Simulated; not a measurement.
Species: Ir IV. Configuration: [Xe] 4f14 5d6. All-electron calculation, scalar-relativistic Kohn-Sham, PBE, spin-polarised, spherical densities, finite nucleus; open shells are filled with parallel spins first (spin-orbit coupling, left out, can overturn this in heavy ions); Fermi nuclear charge, rms radius 5.4032 fm. Program: a radial shooting solver on a logarithmic mesh with Libxc functionals.

Unscreened Slater integrals over Kohn-Sham orbitals (eV). They are taken over the spin-up orbitals.

integral,value
"F0(5d,5d)",15.978
"F2(5d,5d)",8.3825
"F4(5d,5d)",5.5726
"F0(5d,5p)",18.132
"F2(5d,5p)",9.0168
"G1(5d,5p)",10.817
"G3(5d,5p)",6.7083
"F0(5d,4f)",20.554
"F2(5d,4f)",4.8315
"F4(5d,4f)",2.2596
"G1(5d,4f)",1.6524
"G3(5d,4f)",1.5266
"G5(5d,4f)",1.2132
"F0(5p,5p)",21.702
"F2(5p,5p)",11.726
"F0(5p,4f)",26.664
"F2(5p,4f)",8.3511
"G2(5p,4f)",3.3373
"G4(5p,4f)",2.7783
"F0(4f,4f)",46.578
"F2(4f,4f)",22.909
"F4(4f,4f)",14.538
"F6(4f,4f)",10.508

Derived for the open shells (J is the average intra-shell exchange parameter used in DFT+U). 5d: Racah B = F2/49 - 5 F4/441 = 0.1079 eV, C = 35 F4/441 = 0.4423 eV, C/B = 4.10, F4/F2 = 0.665, J = (F2 + F4)/14 = 0.9968 eV.

Run time: the run behind this took 0.38 s of wall time on one thread (processor not recorded).
